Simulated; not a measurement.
Q: Numerical settings for the bohrium ion Bh2+, [Rn] 5f14 6d4 7s1. Calculated with a radial shooting solver on a logarithmic mesh with Libxc functionals: scalar-relativistic Kohn-Sham, LDA (Slater exchange, Perdew-Wang correlation), spin-polarised, spherical densities, finite nucleus; open shells are filled with parallel spins first (spin-orbit coupling, left out, can overturn this in heavy ions); Fermi nuclear charge, rms radius 5.97 fm (estimated from 0.836 A^(1/3) + 0.57 fm). The defaults (mesh step 0.008 in ln r, mesh end at 40 bohr or more with all orbitals vanishing there, Anderson mixing 0.5 over 9 steps, residual threshold near 1e-9 with the energy settled to 1e-9 hartree or 1e-11 of itself, here a cap of 55 iterations) give E = -41459.334 hartree and 6d at -22.937 eV in 14 iterations. Run on one thread of a shared host, so times are rough (Intel(R) Xeon(R) 6975P-C): 0.27 s of CPU time, 0.27 s wall, 14 iterations on 2338 mesh points. One setting is changed at a time: mesh step in ln r 0.2; mesh step in ln r 0.012; mesh step in ln r 0.12; mesh end (bohr) 2; mesh end (bohr) 3; residual threshold 0.001; residual threshold 0.01; mixing 2.5; linear mixing, mixing 0.8; linear mixing, mixing 0.5; mixing history 2; iteration cap 2. Which runs fail to converge, and which converge to a wrong energy?

A: Not converged within the cap: mesh step in ln r 0.2; mesh step in ln r 0.12; linear mixing, mixing 0.8; iteration cap 2. Settled on a wrong energy, with an occupied level pushed above zero by the early mesh end: mesh end (bohr) 2 (+14.8 hartree). Apart from these: settings that end as converged yet miss the energy by more than 1 mhartree: mesh end (bohr) 3 (+1.45 hartree).
